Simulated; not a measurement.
The gradient vanishes at this geometry of Pt(CO) (point group C∞v).

```xyz
3

Pt    -0.0116     0.0057    -1.5374
C      0.0014    -0.0006     0.1883
O      0.0102    -0.0049     1.3490
```
Charge 0, spin multiplicity 1.

Is this stationary point a minimum or a saddle point for frozen-core MP2/def2-TZVP with def2 ECPs, restricted as run? Give the evidence from the Hessian.

Minimum. Vibrational wavenumbers (cm⁻¹): 459, 459, 653, 2056. No other multiplicity that converged ends lower. Spin–orbit coupling is left out, which matters for heavy atoms.
